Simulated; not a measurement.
`C[O][Sc]([CH3])[O][SiH3]` + HCl → `C[O][Sc]([Cl])[O][SiH3]` + CH₄  (ligand exchange at the Sc–C bond)

Calculated with an electronic-structure code (gas phase, PBE0-D4/def2-TZVP geometries, no zero-point term in ΔE). CCSD(T)/CBS adds triple-zeta CCSD(T) − MP2 to the extrapolated MP2 energy (def2 sets, frozen cores). This one scheme is used for every species. DFT in def2-TZVPP. For Sc outer-core shells are correlated without core-valence functions, which leaves a few kJ/mol of doubt a bond. Scalar relativity is left out up to krypton. One conformer a species, not always the lowest.

(1) Is it downhill or uphill in electronic energy at CCSD(T)/CBS, and by how much? (Best estimate.)

(2) What do these levels give: revPBE, PBE0, HF/def2-SVP, CCSD/def2-SVP, SCS-MP2/def2-TZVPP, CCSD(T)/def2-TZVPP? (An estimate is asked.)

Largest T1 diagnostic among the species: 0.015.

Answers

(1) The calculation gave: Downhill: ΔE = -59.1 kcal/mol.

(2) The calculation gave: revPBE -59.5, PBE0 -60.2, HF/def2-SVP -65.9, CCSD/def2-SVP -62.5, SCS-MP2/def2-TZVPP -60.8, CCSD(T)/def2-TZVPP -59.7 kcal/mol.

Leaving LDA and LC-ωPBE aside and taking each functional with its dispersion term where it has one, the values, not all of them listed here, spread over 3.5 kcal/mol, from BHLYP-D4 to revPBE-D4. LDA lies +0.8 kcal/mol from PBE without D4. From PBE to PBE0 (25 % exact exchange), in def2-TZVPP and without D4, ΔE moves by −0.7 kcal/mol. In def2-TZVPP, CCSD(T) changes the Hartree–Fock value by +4.9 kcal/mol (the triples alone add +0.0 kcal/mol) and MP2 changes it by +3.7 kcal/mol.

Wall-clock times of runs on species here (2 to 15 atoms): BHLYP-D4/def2-TZVPP single point (4 runs), 0.25 to 16 s each on 2 threads, plus one NVIDIA H100 GPU for 2 of the runs; PBE0-D4/def2-TZVP vibrational analysis (4 runs), 1.5 s to 3.6 min each on 2 threads, plus one NVIDIA H100 GPU for 2 of the runs. The processor was AMD EPYC 7R13 (where recorded). Some hosts and some GPUs were shared, so the times are rough. The program was a development build.
